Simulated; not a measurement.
`N[SiH2][SeH]` + CH₃OH → `CO[SiH2][SeH]` + NH₃  (ligand exchange at the Si–N bond)

Computed with an electronic-structure code on PBE0-D4/def2-TZVP structures; ΔE is electronic, products minus reactants. CCSD(T)/CBS is the MP2 limit (def2-TZVPP, def2-QZVPP) plus CCSD(T) − MP2 in def2-TZVPP, frozen cores. This one scheme is used for every species. For Se outer-core shells are correlated without core-valence functions, which leaves a few kJ/mol of doubt a bond. Scalar relativity is left out up to krypton. Each species was taken in one conformer, which may not be the lowest.

```json
{"species": "`N[SiH2][SeH]`", "HF/def2-QZVPP energy (Eh)": "-2746.29257"}
{"species": "CH₃OH", "HF/def2-QZVPP energy (Eh)": "-115.10098"}
{"species": "`CO[SiH2][SeH]`", "HF/def2-QZVPP energy (Eh)": "-2805.18485"}
{"species": "NH₃", "HF/def2-QZVPP energy (Eh)": "-56.22439"}
```

(1) Work out ΔE.

Largest T1 diagnostic among the species: 0.010.

Answers

(1) ΔE = (-2805.18485) + (-56.22439) − (-2746.29257) − (-115.10098) = -0.01569 Eh = -41.2 kJ/mol. CCSD(T)/CBS gives -39.3 kJ/mol.

At CCSD(T), def2-SVP lies +4.2 kJ/mol from the extrapolated value and def2-TZVPP −0.9 kJ/mol. Leaving LDA and LC-ωPBE aside and taking each functional with its dispersion term where it has one, the values, not all of them listed here, spread over 9.2 kJ/mol, from B97M-V to PBE-D4.

Wall-clock times of runs on species here (4 to 10 atoms): LC-wPBE/def2-TZVPP single point (2 runs), 0.75 to 3 s each on 2 threads; PBE0-D4/def2-TZVP vibrational analysis (4 runs), 7.5 s to 2.2 min each on 2 to 4 threads. They ran on AMD EPYC 7R13 or Arm Neoverse V1 (where recorded). Some hosts were shared, so the times are rough. The program was a development build.
